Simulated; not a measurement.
`CB(N)S` + NH₃ → `NB(N)S` + CH₄  (ligand exchange at a B–C bond)

Isolated molecules relaxed with PBE0-D4/def2-TZVP; ΔE leaves out vibrations. CCSD(T)/CBS adds triple-zeta CCSD(T) − MP2 to the extrapolated MP2 energy (def2 sets, frozen cores). This one scheme is used for every species. Functionals use def2-TZVPP. B3LYP here is the variant with VWN-RPA as its local correlation; programs differ in this. HSE06 is defined as in plane-wave codes. Each species was taken in one conformer, which may not be the lowest.

```csv
level,ΔE (kJ/mol),difference from CCSD(T)/CBS
LDA (SPW92),-81.3,-3.8
PBE-D4,-75.8,1.7
revPBE-D4,-75.2,2.3
BLYP-D4,-80.5,-3.0
r2SCAN-D4,-80.8,-3.3
B97M-V,-78.1,-0.6
PBE0-D4,-78.3,-0.8
B3LYP-D4,-82.5,-5.0
r2SCANh-D4,-81.3,-3.8
r2SCAN0-D4,-82.1,-4.6
HSE06-D4,-78.3,-0.8
BHLYP-D4,-85.6,-8.1
CAM-B3LYP-D4,-85.1,-7.6
ωB97X-V,-80.0,-2.5
ωB97M-V,-80.2,-2.7
B2PLYP,-82.2,-4.7
PBE-QIDH,-80.1,-2.6
PBE,-76.4,1.1
BLYP,-81.4,-3.9
r2SCAN,-81.1,-3.6
PBE0,-78.9,-1.4
B3LYP,-83.5,-6.0
r2SCANh,-81.6,-4.1
r2SCAN0,-82.4,-4.9
HSE06,-78.9,-1.4
BHLYP,-86.6,-9.1
CAM-B3LYP,-85.8,-8.3
RPA@PBE/def2-TZVPP,-74.6,2.9
HF/def2-SVP,-95.5,-18.0
MP2/def2-SVP,-87.6,-10.1
CCSD/def2-SVP,-86.2,-8.7
CCSD(T)/def2-SVP,-84.9,-7.4
HF/def2-TZVPP,-89.3,-11.8
SCS-MP2/def2-TZVPP,-80.0,-2.5
CCSD/def2-TZVPP,-78.7,-1.2
CCSD(T)/def2-TZVPP,-77.3,0.2
HF/def2-QZVPP,-89.5,-12.0
MP2/def2-QZVPP,-79.4,-1.9
SCS-MP2/def2-QZVPP,-80.3,-2.8
HF/CBS(def2),-89.6,-12.1
CCSD(T)/CBS,-77.5,0
```

Largest T1 diagnostic among the species: 0.011.

In def2-TZVPP, CCSD(T) changes the Hartree–Fock value by +12.0 kJ/mol (the triples alone add +1.4 kJ/mol) and MP2 changes it by +10.2 kJ/mol. From BLYP to BHLYP (50 % exact exchange), in def2-TZVPP and without D4, ΔE moves by −5.2 kJ/mol.

CCSD(T)/CBS has its own doubt, a few kJ/mol and more with outer-core shells, so smaller differences from it don't rank the levels.

Wall-clock times of runs on species here (4 to 10 atoms): BLYP-D4/def2-TZVPP single point (4 runs), 0.25 to 2.5 s each; PBE-D4/def2-TZVPP single point (4 runs), 0.3 to 3 s each; B3LYP-D4/def2-TZVPP single point (4 runs), 0.4 to 4.6 s each; HSE06-D4/def2-TZVPP single point, 3.4 s; CCSD(T)/def2-QZVPP single point (2 runs), 4.8 to 10 s each; PBE0-D4/def2-TZVP vibrational analysis (4 runs), 1.7 s to 2 min each. They ran on 2 threads of AMD EPYC 7R13 (where recorded). Some hosts were shared, so the times are rough. The program was a development build.
